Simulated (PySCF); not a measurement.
Isomers of C5H13NOSi.

All values: PBE0/pcSseg-1 (PySCF) at GFN2-xTB geometries, gas phase, one conformer each.

(1) Rank by HOMO–LUMO gap, highest first.
A. `[CH3:1][CH2:2][N:3]([CH2:4][SiH3:5])[C:6]([CH3:7])=[O:8]` with C1–C2–N3–C4 -85°, C2–N3–C4–Si5 -101°, C2–N3–C6–C7 -4°
B. `[H]/[N:8]=[CH:7]\[C:4]([SiH2:3][O:2][CH3:1])([CH3:5])[CH3:6]` with C1–O2–Si3–C4 178°, O2–Si3–C4–C5 58°, Si3–C4–C7–N8 101°
C. `[CH3:1]/[CH:2]=[CH:3]/[Si@H:4]([NH:5][CH3:6])[O:7][CH3:8]` with C2–C3–Si4–N5 129°, C3–Si4–N5–C6 61°, C3–Si4–O7–C8 -177°
D. `[CH3:1][C:2](=[O:3])[C@@H:4]([CH3:5])[CH2:6][NH:7][SiH3:8]` with C1–C2–C4–C5 106°, C2–C4–C6–N7 72°, C4–C6–N7–Si8 -87°
E. `[CH3:1][O:2][CH2:3][C@@H:4]1[CH2:5][NH:6][SiH2:7][CH2:8]1` with C1–O2–C3–C4 179°, O2–C3–C4–C5 60°, C3–C4–C5–N6 -167°, C4–C5–N6–Si7 31°, C5–N6–Si7–C8 -9°, N6–Si7–C8–C4 -16°
F. `[CH3:1][CH2:2][C@@H:3]1[CH2:4][CH2:5][O:6][Si@@H:7]1[NH2:8]` with C1–C2–C3–C4 -172°, O6–Si7–N8–H 30° and 163°, C2–C3–C4–C5 -85°, C3–C4–C5–O6 -37°, C4–C5–O6–Si7 17°, C5–O6–Si7–N8 125°

(2) Rank by the lowest IAO charge on any atom, highest value first.
A. `[CH3:1][CH2:2][C@@H:3]1[CH2:4][CH2:5][O:6][Si@H:7]1[NH2:8]` with C1–C2–C3–C4 -173°, O6–Si7–N8–H -37° and -171°, C2–C3–C4–C5 -88°, C3–C4–C5–O6 -41°, C4–C5–O6–Si7 29°, C5–O6–Si7–N8 -122°
B. `[CH3:1][C:2](=[O:3])[C@@H:4]([CH3:5])[CH2:6][NH:7][SiH3:8]` with C1–C2–C4–C5 106°, C2–C4–C6–N7 72°, C4–C6–N7–Si8 -87°
C. `[CH3:1][O:2][CH2:3][C@@H:4]1[CH2:5][NH:6][SiH2:7][CH2:8]1` with C1–O2–C3–C4 179°, O2–C3–C4–C5 60°, C3–C4–C5–N6 -167°, C4–C5–N6–Si7 31°, C5–N6–Si7–C8 -9°, N6–Si7–C8–C4 -16°
D. `[CH3:1][CH2:2][N:3]([CH2:4][SiH3:5])[C:6]([CH3:7])=[O:8]` with C1–C2–N3–C4 -85°, C2–N3–C4–Si5 -101°, C2–N3–C6–C7 -4°
E. `[CH3:1][SiH2:2][NH:3][CH2:4][CH:5]1[CH2:6][O:7][CH2:8]1` with C1–Si2–N3–C4 -175°, Si2–N3–C4–C5 -88°, N3–C4–C5–C6 176°
F. `[H]/[N:8]=[CH:7]\[C:4]([SiH2:3][O:2][CH3:1])([CH3:5])[CH3:6]` with C1–O2–Si3–C4 178°, O2–Si3–C4–C5 58°, Si3–C4–C7–N8 101°

(3) Rank by the highest IAO charge on any atom, highest value first.
A. `[H]/[N:8]=[CH:7]\[C:4]([SiH2:3][O:2][CH3:1])([CH3:5])[CH3:6]` with C1–O2–Si3–C4 178°, O2–Si3–C4–C5 58°, Si3–C4–C7–N8 101°
B. `[NH2:1][Si@@H:2]([OH:3])[CH:4]1[CH2:5][CH2:6][CH2:7][CH2:8]1` with H–N1–Si2–O3 52° and -173°, N1–Si2–O3–H 53°, N1–Si2–C4–C5 -65°, Si2–C4–C5–C6 -164°, C4–C5–C6–C7 25°, C5–C6–C7–C8 0°, C6–C7–C8–C4 -25°
C. `[CH3:1][SiH2:2][NH:3][CH2:4][CH:5]1[CH2:6][O:7][CH2:8]1` with C1–Si2–N3–C4 -175°, Si2–N3–C4–C5 -88°, N3–C4–C5–C6 176°
D. `[CH3:1][CH2:2][C@@H:3]1[CH2:4][CH2:5][O:6][Si@@H:7]1[NH2:8]` with C1–C2–C3–C4 -172°, O6–Si7–N8–H 30° and 163°, C2–C3–C4–C5 -85°, C3–C4–C5–O6 -37°, C4–C5–O6–Si7 17°, C5–O6–Si7–N8 125°
E. `[CH3:1][CH2:2][O:3][SiH2:4][C@@H:5]1[CH2:6][CH2:7][NH:8]1` with C1–C2–O3–Si4 -60°, C2–O3–Si4–C5 -58°, O3–Si4–C5–C6 -73°, Si4–C5–C6–C7 -103°, C5–C6–C7–N8 -14°, C6–C7–N8–C5 15°, Si4–C5–N8–C7 102°
F. `[CH3:1][CH2:2][N:3]([CH2:4][SiH3:5])[C:6]([CH3:7])=[O:8]` with C1–C2–N3–C4 -85°, C2–N3–C4–Si5 -101°, C2–N3–C6–C7 -4°

## Answers

(1) F (8.11 eV), A (7.43 eV), E (7.28 eV), B (7.02 eV), C (6.69 eV), D (6.24 eV).

(2) D (-0.521 e), F (-0.638 e), B (-0.674 e), C (-0.691 e), E (-0.725 e), A (-0.853 e).

(3) B (+1.234 e), D (+1.218 e), A (+1.001 e), E (+0.965 e), C (+0.896 e), F (+0.599 e).

All values together:

```
                   SMILES  μ (D)  HOMO (eV)  LUMO (eV)  lowest IAO charge (e)  highest IAO charge (e)  lowest Hirshfeld charge (e)  highest Hirshfeld charge (e)
CC(C)[C@@H]([SiH3])C(N)=O   3.38      -7.29       0.49           -0.514 (N/O)             +0.600 (Si)                   -0.290 (O)                   +0.310 (Si)
       N[Si@@H](O)C1CCCC1   1.74      -7.32       0.97             -0.857 (N)             +1.234 (Si)                   -0.324 (N)                   +0.431 (Si)
    CC[C@@H]1CCO[Si@@H]1N   0.87      -7.13       0.98             -0.852 (N)             +1.218 (Si)                   -0.307 (N)                   +0.438 (Si)
  CC(=O)[C@@H](C)CN[SiH3]   3.40      -6.70      -0.46             -0.674 (N)             +0.745 (Si)                   -0.244 (N)                   +0.335 (Si)
       CCN(C[SiH3])C(C)=O   3.88      -6.66       0.77             -0.521 (O)             +0.599 (Si)                   -0.288 (O)                   +0.305 (Si)
     COC[C@@H]1CN[SiH2]C1   1.74      -6.34       0.95             -0.691 (N)             +0.884 (Si)                   -0.252 (N)                   +0.365 (Si)
       C/C=C/[Si@H](NC)OC   1.00      -6.51       0.19             -0.697 (N)             +1.237 (Si)                   -0.254 (N)                   +0.423 (Si)
     CCO[SiH2][C@@H]1CCN1   0.98      -6.11       0.61             -0.638 (O)             +0.965 (Si)                   -0.224 (O)                   +0.378 (Si)
     CC[C@@H]1CCO[Si@H]1N   1.17      -7.22       1.04             -0.853 (N)             +1.217 (Si)                   -0.320 (N)                   +0.435 (Si)
       C=C(CC)[Si@H](N)OC   1.31      -6.95      -0.23             -0.860 (N)             +1.232 (Si)                   -0.329 (N)                   +0.429 (Si)
          C[SiH2]NCC1COC1   2.54      -6.73       0.90             -0.725 (C)             +0.896 (Si)                   -0.243 (N)                   +0.369 (Si)
  [H]/N=C\C(C)(C)[SiH2]OC   2.98      -7.01       0.01             -0.638 (O)             +1.001 (Si)                   -0.240 (N)                   +0.392 (Si)
```

Conformers: `[CH3:1][CH:2]([CH3:3])[C@@H:4]([SiH3:5])[C:6]([NH2:7])=[O:8]` with C1–C2–C4–Si5 55°, C2–C4–C6–N7 138°, C4–C6–N7–H 177° and -2°; `[NH2:1][Si@@H:2]([OH:3])[CH:4]1[CH2:5][CH2:6][CH2:7][CH2:8]1` with H–N1–Si2–O3 52° and -173°, N1–Si2–O3–H 53°, N1–Si2–C4–C5 -65°, Si2–C4–C5–C6 -164°, C4–C5–C6–C7 25°, C5–C6–C7–C8 0°, C6–C7–C8–C4 -25°; `[CH3:1][CH2:2][C@@H:3]1[CH2:4][CH2:5][O:6][Si@@H:7]1[NH2:8]` with C1–C2–C3–C4 -172°, O6–Si7–N8–H 30° and 163°, C2–C3–C4–C5 -85°, C3–C4–C5–O6 -37°, C4–C5–O6–Si7 17°, C5–O6–Si7–N8 125°; `[CH3:1][C:2](=[O:3])[C@@H:4]([CH3:5])[CH2:6][NH:7][SiH3:8]` with C1–C2–C4–C5 106°, C2–C4–C6–N7 72°, C4–C6–N7–Si8 -87°; `[CH3:1][CH2:2][N:3]([CH2:4][SiH3:5])[C:6]([CH3:7])=[O:8]` with C1–C2–N3–C4 -85°, C2–N3–C4–Si5 -101°, C2–N3–C6–C7 -4°; `[CH3:1][O:2][CH2:3][C@@H:4]1[CH2:5][NH:6][SiH2:7][CH2:8]1` with C1–O2–C3–C4 179°, O2–C3–C4–C5 60°, C3–C4–C5–N6 -167°, C4–C5–N6–Si7 31°, C5–N6–Si7–C8 -9°, N6–Si7–C8–C4 -16°; `[CH3:1]/[CH:2]=[CH:3]/[Si@H:4]([NH:5][CH3:6])[O:7][CH3:8]` with C2–C3–Si4–N5 129°, C3–Si4–N5–C6 61°, C3–Si4–O7–C8 -177°; `[CH3:1][CH2:2][O:3][SiH2:4][C@@H:5]1[CH2:6][CH2:7][NH:8]1` with C1–C2–O3–Si4 -60°, C2–O3–Si4–C5 -58°, O3–Si4–C5–C6 -73°, Si4–C5–C6–C7 -103°, C5–C6–C7–N8 -14°, C6–C7–N8–C5 15°, Si4–C5–N8–C7 102°; `[CH3:1][CH2:2][C@@H:3]1[CH2:4][CH2:5][O:6][Si@H:7]1[NH2:8]` with C1–C2–C3–C4 -173°, O6–Si7–N8–H -37° and -171°, C2–C3–C4–C5 -88°, C3–C4–C5–O6 -41°, C4–C5–O6–Si7 29°, C5–O6–Si7–N8 -122°; `[CH2:1]=[C:2]([CH2:3][CH3:4])[Si@H:5]([NH2:6])[O:7][CH3:8]` with C1–C2–C3–C4 -114°, C1–C2–Si5–N6 90°, C2–Si5–N6–H 24° and -115°, C2–Si5–O7–C8 -65°; `[CH3:1][SiH2:2][NH:3][CH2:4][CH:5]1[CH2:6][O:7][CH2:8]1` with C1–Si2–N3–C4 -175°, Si2–N3–C4–C5 -88°, N3–C4–C5–C6 176°; `[H]/[N:8]=[CH:7]\[C:4]([SiH2:3][O:2][CH3:1])([CH3:5])[CH3:6]` with C1–O2–Si3–C4 178°, O2–Si3–C4–C5 58°, Si3–C4–C7–N8 101°.

Timing: 12 timed runs behind this (PBE0/pcSseg-1 NMR shielding; inputs of 21 atoms) took 29 to 84 s of wall time each (median 71 s), on one thread of various Arm Neoverse and Intel Xeon processors. The hosts were shared with other jobs.
